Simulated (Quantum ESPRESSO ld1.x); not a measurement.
All-electron atom: Md+ in [Rn] 5f13 6d0.5 7s0.5 (fractional occupations, a model configuration).

Method: scalar-relativistic Kohn-Sham, LDA (Slater exchange, Perdew-Zunger correlation), spin-polarised, spherical densities, point nucleus; open shells are filled with parallel spins first; computed with ld1.x of Quantum ESPRESSO 7.5.

Energy parts (hartree):
| part | energy |
|---|---|
| total | -35636.509 |
| kinetic | 44054.275 |
| electron-nucleus | -92208.349 |
| Hartree | 13062.001 |
| exchange-correlation | -544.436 |

Orbitals (lengths in bohr, moments of r in powers of bohr):
orbital  occ.  eigenvalue (hartree)      <r^2>
1s up       1              -5387.17  0.0001978
1s down     1              -5387.17  0.0001978
2s up       1              -1045.42   0.002920
2s down     1              -1045.42   0.002920
2p up       3              -834.077   0.002776
2p down     3              -834.076   0.002776
3s up       1              -271.622    0.01878
3s down     1              -271.617    0.01878
3p up       3              -214.276    0.02107
3p down     3              -214.271    0.02107
3d up       5              -172.073    0.01771
3d down     5              -172.068    0.01771
4s up       1              -72.8865    0.08503
4s down     1              -72.8825    0.08503
4p up       3              -54.2615     0.1025
4p down     3              -54.2577     0.1025
4d up       5              -38.1921     0.1107
4d down     5              -38.1880     0.1107
4f up       7              -22.0323     0.1041
4f down     7              -22.0267     0.1041
5s up       1              -16.9896     0.3442
5s down     1              -16.9741     0.3440
5p up       3              -10.9849     0.4483
5p down     3              -10.9660     0.4481
5d up       5              -5.45037     0.6044
5d down     5              -5.42926     0.6042
6s up       1              -2.54007      1.682
6s down     1              -2.52022      1.683
6p up       3              -1.18680      2.848
6p down     3              -1.16815      2.841
5f up       7              -0.45422      1.478
5f down     6              -0.43265      1.477
7s up     0.5              -0.37030      13.08
7s down     0              -0.34405      13.34
6d up     0.5              -0.23552      11.00
6d down     0              -0.21212      11.29

The highest occupied level is 6d up at -6.409 eV. The configuration is held as typed, so some empty levels lie below it. The density falls to 0.001 e/bohr^3 at r = 4.20 bohr. Spin moment in Bohr magnetons: 2.

Run time: the run behind this took 1.2 s (wall time) on one thread (processor not recorded).
